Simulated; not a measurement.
Reactions of `C=[C]([GeH3])[TeH]`.

Computed with an electronic-structure code on PBE0-D4/def2-TZVP structures; ΔE is electronic, products minus reactants. CCSD(T)/CBS is the MP2 limit (def2-TZVPP, def2-QZVPP) plus CCSD(T) − MP2 in def2-TZVPP, frozen cores. This one scheme is used for every species. DFT in def2-TZVPP. Elements past krypton have def2 core potentials. For As, Ge, Te outer-core shells are correlated without core-valence functions, which leaves a few kJ/mol of doubt a bond. Scalar relativity is left out up to krypton. One conformer a species, not always the lowest. Close contacts that the SMILES don't draw, and that count in the energies: Te···Al 2.86 Å in `[CH3][AlH][CH2][TeH]`.

```json
{"reaction": "`C=[C]([GeH3])[TeH]` + GeH₄ → `[GeH3][TeH]` + `C=[CH][GeH3]`", "CCSD(T)/CBS(def2) (kJ/mol)": "-85"}
{"reaction": "`C=[C]([GeH3])[TeH]` + `N[AsH2]` → `N[AsH][TeH]` + `C=[CH][GeH3]`", "CCSD(T)/CBS(def2) (kJ/mol)": "-88"}
{"reaction": "`C=[C]([GeH3])[TeH]` + CH₃NH₂ → `NC[TeH]` + `C=[CH][GeH3]`", "CCSD(T)/CBS(def2) (kJ/mol)": "14"}
{"reaction": "`C=[C]([GeH3])[TeH]` + H₂ → H₂Te + `C=[CH][GeH3]`", "CCSD(T)/CBS(def2) (kJ/mol)": "-39"}
{"reaction": "`C=[C]([GeH3])[TeH]` + `[NH2][AlH][SiH3]` → `[NH2][AlH][SiH2][TeH]` + `C=[CH][GeH3]`", "CCSD(T)/CBS(def2) (kJ/mol)": "?"}
{"reaction": "`C=[C]([GeH3])[TeH]` + `[CH3][AlH][CH3]` → `[CH3][AlH][CH2][TeH]` + `C=[CH][GeH3]`", "CCSD(T)/CBS(def2) (kJ/mol)": "-19"}
{"reaction": "`C=[C]([GeH3])[TeH]` + `C=C` → `C=CC(=C)[TeH]` + GeH₄", "CCSD(T)/CBS(def2) (kJ/mol)": "?"}
{"reaction": "`C=[C]([GeH3])[TeH]` + H₂S → `C=[C](S)[GeH3]` + H₂Te", "CCSD(T)/CBS(def2) (kJ/mol)": "15"}
```

(1) Fill in the missing values. (Estimate.)

Largest T1 diagnostic: 0.013, for `[NH2][AlH][SiH3]`.

Answers

(1) The program gave: `C=[C]([GeH3])[TeH]` + `[NH2][AlH][SiH3]` → `[NH2][AlH][SiH2][TeH]` + `C=[CH][GeH3]`: -91.1 kJ/mol; `C=[C]([GeH3])[TeH]` + `C=C` → `C=CC(=C)[TeH]` + GeH₄: +0.6 kJ/mol.

Wall times of runs on species here (2 to 11 atoms): PBE0-D4/def2-TZVPP single point (18 runs), 0.05 to 4 s each on 2 to 4 threads; PBE0-D4/def2-TZVP relaxation (18 runs), 0.15 to 90 s each on 2 to 4 threads; MP2/def2-QZVPP single point (13 runs), 4.9 to 29 s each on 2 to 4 threads; PBE0-D4/def2-TZVP vibrational analysis (13 runs), 0.15 s to 2.2 min each on 2 threads. They ran on various AMD EPYC, Arm Neoverse and Intel Xeon processors (where recorded). Some hosts were shared, so the times are rough. The program was a development build.
